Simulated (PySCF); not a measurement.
Isomers of C4H7F3N2Si, one GFN2-xTB conformer each. Single-point energies are computed at PBE0/pcSseg-1 (PySCF, gas phase, no added dispersion term), electronic only.

```json
{"SMILES": "FC(F)(F)C1=NN([SiH3])CC1", "GFN2-xTB relative energy (kcal/mol)": "0.0"}
{"SMILES": "N#C[SiH2]CNCC(F)(F)F", "GFN2-xTB relative energy (kcal/mol)": "47.3"}
{"SMILES": "C#CCN[Si@H](N)C(F)(F)F", "GFN2-xTB relative energy (kcal/mol)": "32.5"}
```

Conformers: `[N:1]#[C:2][SiH2:3][CH2:4][NH:5][CH2:6][C:7]([F:8])([F:9])[F:10]` with C2–Si3–C4–N5 178°, Si3–C4–N5–C6 -168°, C4–N5–C6–C7 -67°; `[CH:1]#[C:2][CH2:3][NH:4][Si@H:5]([NH2:6])[C:7]([F:8])([F:9])[F:10]` with C2–C3–N4–Si5 14°, C3–N4–Si5–N6 -72°, N4–Si5–N6–H 61° and -154°.

**Question.** What does PBE0/pcSseg-1 give for the same structures?

**Answer.** 
| SMILES | PBE0/pcSseg-1 E (Eh) | PBE0/pcSseg-1 (kcal/mol) | GFN2-xTB (kcal/mol) | point group |
| --- | --- | --- | --- | --- |
| N#C[SiH2]CNCC(F)(F)F | -854.38245 | 0.0 | 47.3 | C1 |
| FC(F)(F)C1=NN([SiH3])CC1 | -854.37111 | 7.1 | 0.0 | near Cs |
| C#CCN[Si@H](N)C(F)(F)F | -854.36287 | 12.3 | 32.5 | C1 |

GFN2-xTB puts FC(F)(F)C1=NN([SiH3])CC1 lowest instead; measured from each level's own lowest isomer, the values differ by up to 47.3 kcal/mol (N#C[SiH2]CNCC(F)(F)F: 47.3 against 0.0). As drawn, the lowest has a C≡N group, which the highest lacks; the highest has a C≡C bond, which the lowest lacks.

**Question.** Which frontier levels, dipoles and rotational constants go with these structures?

**Answer.** 
```
                  SMILES  HOMO (eV, PBE0/pcSseg-1)  LUMO (eV)  dipole (D)       A, B, C (MHz)
    N#C[SiH2]CNCC(F)(F)F                     -7.46      -0.53        3.89  2706, 418.8, 394.1
FC(F)(F)C1=NN([SiH3])CC1                     -6.54      -0.45        4.23  2475, 613.9, 544.8
  C#CCN[Si@H](N)C(F)(F)F                     -7.20      -0.01        3.62  2308, 647.0, 577.6
```

Time and hardware: 3 timed runs behind this (PBE0/pcSseg-1 NMR shielding; inputs of 17 atoms) took 42 to 73 s of wall time each, on one thread of Arm Neoverse N1 or Arm Neoverse V1 (where recorded). Some hosts were shared with other jobs.
